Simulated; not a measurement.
Values are calculated unless marked as measured or tabulated.
Ionisation ladder of dubnium, from Db to Db13+. Each ion is in the ground configuration listed by NIST, and IE = E(next ion) - E(this ion). Code: a radial shooting solver on a logarithmic mesh with Libxc functionals. Model: scalar-relativistic Kohn-Sham, PBE, spin-unpolarised, spherical densities, point nucleus.

[
 {"species": "Db", "configuration": "[Rn] 5f14 6d3 7s2", "IE, Delta-SCF (eV)": "6.610", "-e(HOMO) (eV)": "2.905", "HOMO": "6d", "<r> HOMO (bohr)": "2.57", "IE, NIST (eV)": "6.8", "kind": "theory", "error (eV)": "-0.190"},
 {"species": "Db+", "configuration": "[Rn] 5f14 6d2 7s2", "IE, Delta-SCF (eV)": "17.019", "-e(HOMO) (eV)": "10.613", "HOMO": "6d", "<r> HOMO (bohr)": "2.29", "IE, NIST (eV)": "14", "kind": "theory", "error (eV)": "+3.019"},
 {"species": "Db2+", "configuration": "[Rn] 5f14 6d2 7s1", "IE, Delta-SCF (eV)": "24.582", "-e(HOMO) (eV)": "18.631", "HOMO": "6d", "<r> HOMO (bohr)": "2.16", "IE, NIST (eV)": "23", "kind": "theory", "error (eV)": "+1.482"},
 {"species": "Db3+", "configuration": "[Rn] 5f14 6d2", "IE, Delta-SCF (eV)": "32.626", "-e(HOMO) (eV)": "27.327", "HOMO": "6d", "<r> HOMO (bohr)": "2.06", "IE, NIST (eV)": "33", "kind": "theory", "error (eV)": "-0.374"},
 {"species": "Db4+", "configuration": "[Rn] 5f14 6d1", "IE, Delta-SCF (eV)": "43.785", "-e(HOMO) (eV)": "38.096", "HOMO": "6d", "<r> HOMO (bohr)": "1.96", "IE, NIST (eV)": "43", "kind": "theory", "error (eV)": "+0.785"},
 {"species": "Db5+", "configuration": "[Rn] 5f14", "IE, Delta-SCF (eV)": "87.011", "-e(HOMO) (eV)": "76.769", "HOMO": "5f", "<r> HOMO (bohr)": "0.887", "IE, NIST (eV)": "86", "kind": "theory", "error (eV)": "+1.011"},
 {"species": "Db6+", "configuration": "[Rn] 5f13", "IE, Delta-SCF (eV)": "108.09", "-e(HOMO) (eV)": "97.338", "HOMO": "5f", "<r> HOMO (bohr)": "0.866", "IE, NIST (eV)": "99", "kind": "theory", "error (eV)": "+9.2"},
 {"species": "Db7+", "configuration": "[Rn] 5f12", "IE, Delta-SCF (eV)": "130.16", "-e(HOMO) (eV)": "118.93", "HOMO": "5f", "<r> HOMO (bohr)": "0.848", "IE, NIST (eV)": "126", "kind": "theory", "error (eV)": "+4.2"},
 {"species": "Db8+", "configuration": "[Rn] 5f11", "IE, Delta-SCF (eV)": "153.14", "-e(HOMO) (eV)": "141.47", "HOMO": "5f", "<r> HOMO (bohr)": "0.831", "IE, NIST (eV)": "145", "kind": "theory", "error (eV)": "+8.0"},
 {"species": "Db9+", "configuration": "[Rn] 5f10", "IE, Delta-SCF (eV)": "176.96", "-e(HOMO) (eV)": "162.07", "HOMO": "6p", "<r> HOMO (bohr)": "1.25", "IE, NIST (eV)": "172", "kind": "theory", "error (eV)": "+5.0"},
 {"species": "Db10+", "configuration": "[Rn] 5f9", "IE, Delta-SCF (eV)": "201.58", "-e(HOMO) (eV)": "181.94", "HOMO": "6p", "<r> HOMO (bohr)": "1.22", "IE, NIST (eV)": "196", "kind": "theory", "error (eV)": "+5.6"},
 {"species": "Db11+", "configuration": "[Rn] 5f8", "IE, Delta-SCF (eV)": "226.97", "-e(HOMO) (eV)": "202.36", "HOMO": "6p", "<r> HOMO (bohr)": "1.20", "IE, NIST (eV)": "221", "kind": "theory", "error (eV)": "+6.1"},
 {"species": "Db12+", "configuration": "[Rn] 5f7", "IE, Delta-SCF (eV)": "253.08", "-e(HOMO) (eV)": "223.33", "HOMO": "6p", "<r> HOMO (bohr)": "1.18", "IE, NIST (eV)": "254", "kind": "theory", "error (eV)": "-0.9"},
 {"species": "Db13+", "configuration": "[Rn] 5f6", "IE, Delta-SCF (eV)": "279.88", "-e(HOMO) (eV)": "244.81", "HOMO": "6p", "<r> HOMO (bohr)": "1.16", "IE, NIST (eV)": "274", "kind": "theory", "error (eV)": "+5.9"}
]

Reference values: NIST Atomic Spectra Database (exp. = measured, semi-emp. = semi-empirical, theory = theoretical value adopted there). Errors are taken from the NIST values before rounding. The ionisation energy per charge of the ion left behind rises most, in proportion, at Db5+ ([Rn] 5f14), from 8.757 to 14.502 eV. Spin polarisation and multiplet splitting are left out, so open shells lie too high by an amount that depends on their filling. Spin-orbit splitting is averaged out at the scalar-relativistic level.

Beside tabulated values, note that spin-unpolarised runs miss the spin-polarisation part of the exchange energy of open shells, and scalar-relativistic runs lack spin-orbit coupling.

Time and hardware: 15 timed runs behind this took 0.25 to 0.31 s of wall time each (median 0.28 s), on one thread (processor not recorded).
